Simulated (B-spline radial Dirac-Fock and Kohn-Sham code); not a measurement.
## Ionisation energies of seaborgium ions, computed and tabulated

These are calculated numbers from a B-spline atomic structure program; the model is ΔSCF Dirac-Fock with Breit, self-energy and vacuum polarisation, finite nucleus, configuration average. Each value is the difference of the configuration-average energies of two neighbouring ions in their tabulated ground configurations. No correlation. NIST's values refer to the lowest levels; many for high charge states are themselves semi-empirical or theoretical. Where a p, d or f shell is open in either ion the computed value averages over both j values and all terms, while the table refers to the lowest levels; that difference holds spin-orbit splitting (largest in heavy or highly charged ions), term energies where several electrons share open shells, and correlation, and it can reach 10 % or more.

```
  ion      configuration  computed (eV)   NIST (eV)         kind  NIST − computed (eV)
Sg³⁵⁺      [Xe] 4f14 5d3         1164.8    1181 ± 5  theoretical                +16.21
Sg³⁶⁺      [Xe] 4f14 5d2         1204.8    1223 ± 5  theoretical                +18.18
Sg⁶⁰⁺          [Kr] 4d10         4140.2   4095 ± 10  theoretical                -45.20
Sg⁶¹⁺           [Kr] 4d9         4228.6   4178 ± 12  theoretical                -50.57
Sg⁶²⁺           [Kr] 4d8         4317.6   4267 ± 15  theoretical                -50.56
Sg⁶³⁺           [Kr] 4d7         4407.2   4360 ± 19  theoretical                -47.19
Sg⁶⁴⁺           [Kr] 4d6         4497.4   4450 ± 24  theoretical                -47.44
Sg⁶⁵⁺           [Kr] 4d5         4588.3   4540 ± 30  theoretical                -48.33
Sg⁶⁶⁺           [Kr] 4d4         4679.8   4750 ± 40  theoretical                +70.15
Sg⁶⁷⁺           [Kr] 4d3         4772.0   4840 ± 40  theoretical                +68.00
Sg⁶⁸⁺           [Kr] 4d2         4864.8   4940 ± 50  theoretical                +75.22
Sg⁶⁹⁺           [Kr] 4d1         4958.2   5030 ± 50  theoretical                +71.81
Sg⁷⁰⁺  [Ar] 3d10 4s2 4p6         5631.2   5410 ± 60  theoretical               -221.22
Sg⁷¹⁺  [Ar] 3d10 4s2 4p5         5724.7   5490 ± 60  theoretical               -234.68
Sg⁷²⁺  [Ar] 3d10 4s2 4p4         5818.6   5590 ± 70  theoretical               -228.65
Sg⁷³⁺  [Ar] 3d10 4s2 4p3         5913.1   5680 ± 90  theoretical               -233.10
Sg⁷⁴⁺  [Ar] 3d10 4s2 4p2         6008.1   6460 ± 90  theoretical               +451.94
Sg⁷⁵⁺  [Ar] 3d10 4s2 4p1         6103.5  6570 ± 100  theoretical               +466.49
Sg⁷⁶⁺      [Ar] 3d10 4s2         6843.9  6840 ± 110  theoretical                 -3.86
Sg⁷⁷⁺      [Ar] 3d10 4s1         6949.6  6950 ± 120  theoretical                 +0.38
```
